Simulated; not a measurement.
Program: an electronic-structure code.

Input file:

```yaml
crystal:
  periodic: [false, false, false]
  atoms:
    - { symbol: B, position_ang: [-0.776415, -1.152386, -0.166726] }
    - { symbol: B, position_ang: [0.253497, 0.203812, 0.002604] }
    - { symbol: "N", position_ang: [1.61924, 0.221955, -0.292836] }
    - { symbol: C, position_ang: [2.41729, -0.873678, -0.79138] }
    - { symbol: Se, position_ang: [-0.537712, 1.907273, 0.661556] }
    - { symbol: C, position_ang: [-2.40494, 1.403076, 0.956072] }
    - { symbol: H, position_ang: [-0.97408, -1.918699, 0.739974] }
    - { symbol: H, position_ang: [-1.372891, -1.370267, -1.189229] }
    - { symbol: H, position_ang: [2.141193, 1.066036, -0.161775] }
    - { symbol: H, position_ang: [3.231203, -1.12474, -0.106916] }
    - { symbol: H, position_ang: [1.801301, -1.764575, -0.909568] }
    - { symbol: H, position_ang: [2.854898, -0.644509, -1.766108] }
    - { symbol: H, position_ang: [-2.483944, 0.630781, 1.718137] }
    - { symbol: H, position_ang: [-2.870234, 1.07006, 0.030654] }
    - { symbol: H, position_ang: [-2.920205, 2.295063, 1.305041] }
basis:
  gaussian: { orbitals: def2-SVP }
hamiltonian:
  xc: hf
neb:
  order_check: false
  images: 7
  f_tol: 0.05
  max_iterations: 8
  optimiser: fire
  climbing: immediate
  final_atoms:
    - { symbol: B, position_ang: [-0.776415, -1.152386, -0.166726] }
    - { symbol: B, position_ang: [0.253497, 0.203812, 0.002604] }
    - { symbol: "N", position_ang: [1.61924, 0.221955, -0.292836] }
    - { symbol: C, position_ang: [2.41729, -0.873678, -0.79138] }
    - { symbol: Se, position_ang: [-0.537712, 1.907273, 0.661556] }
    - { symbol: C, position_ang: [-2.40494, 1.403076, 0.956072] }
    - { symbol: H, position_ang: [-0.97408, -1.918699, 0.739974] }
    - { symbol: H, position_ang: [-1.372891, -1.370267, -1.189229] }
    - { symbol: H, position_ang: [2.141193, 1.066036, -0.161775] }
    - { symbol: H, position_ang: [3.231203, -1.12474, -0.106916] }
    - { symbol: H, position_ang: [1.801301, -1.764575, -0.909568] }
    - { symbol: H, position_ang: [2.854898, -0.644509, -1.766108] }
    - { symbol: H, position_ang: [-2.483944, 0.630781, 1.718137] }
    - { symbol: H, position_ang: [-2.870234, 1.07006, 0.030654] }
    - { symbol: H, position_ang: [-2.920205, 2.295063, 1.305041] }
  initial_path: idpp
```

Launched with:

```bash
$ dft run input.yaml --threads 2 --pin off --max-ram 3072MiB --backend cpu --events-out ev --progress --plain --runs-dir out
```

Does this input run?

The input was rejected before any iteration.

```
Error: invalid value for `neb.final_atoms`: is identical to crystal.atoms — the two endpoints must differ for a path to exist
```

Timing: the run behind this (15 atoms in its input) lasted 0.03 s of wall time on 2 threads of Arm Neoverse V1. The host was shared, and the program was a development build.
